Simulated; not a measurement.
Species: Ti2+. Configuration: [Ne] 3s1.75 3p6 3d2.25 (fractional occupations, a model configuration).

Calculated with a radial shooting solver on a logarithmic mesh with Libxc functionals: scalar-relativistic Kohn-Sham, PBE, spin-polarised, spherical densities, finite nucleus; open shells are filled with parallel spins first; Fermi nuclear charge, rms radius 3.5921 fm.

Energy parts (eV):
part                      energy
total                 -23192.407
kinetic                23388.331
electron-nucleus      -54816.478
Hartree                 9367.774
exchange-correlation   -1132.033

Orbitals (lengths in bohr, moments of r in powers of bohr; <r^-3> diverges for s and p1/2; r(max) is where P^2 peaks):
\begin{tabular}{lrrrrr}
orbital & occ. & eigenvalue (eV) & r(max) & <r^-3> & <r^2> \\ \hline
1s up & 1 & -4886.282 & 0.04555 & - & 0.006512 \\
1s down & 1 & -4886.189 & 0.04555 & - & 0.006513 \\
2s up & 1 & -553.7891 & 0.2688 & - & 0.1249 \\
2s down & 1 & -553.0161 & 0.2687 & - & 0.1247 \\
2p up & 3 & -461.1171 & 0.2195 & 264.6 & 0.1038 \\
2p down & 3 & -460.4953 & 0.2194 & 265.1 & 0.1035 \\
3s up & 1 & -80.0295 & 0.8693 & - & 1.164 \\
3s down & 0.75 & -77.4535 & 0.8694 & - & 1.168 \\
3p up & 3 & -56.2034 & 0.9013 & 30.58 & 1.370 \\
3p down & 3 & -53.6791 & 0.9016 & 30.39 & 1.381 \\
3d up & 2.25 & -20.9264 & 0.9662 & 2.205 & 2.497 \\
3d down & 0 & -18.6324 & 0.9721 & 2.143 & 2.641 \\
4s up & 0 & -17.4063 & 2.567 & - & 9.473 \\
4p up & 0 & -12.8257 & 3.016 & 3.270 & 13.08 \\
\end{tabular}

The highest occupied level is 3d up at -20.926 eV. The spin density at the nucleus is 11.26 e/bohr^3 (1s 0.10, 2s -0.61, 3s 11.76). The electron density at the nucleus is 8528 e/bohr^3 (large components only). Spin moment in Bohr magnetons: 2.5. The density falls to 0.001 e/bohr^3 at r = 3.16 bohr.

The calculation behind this took 0.14 s on one thread (processor not recorded).
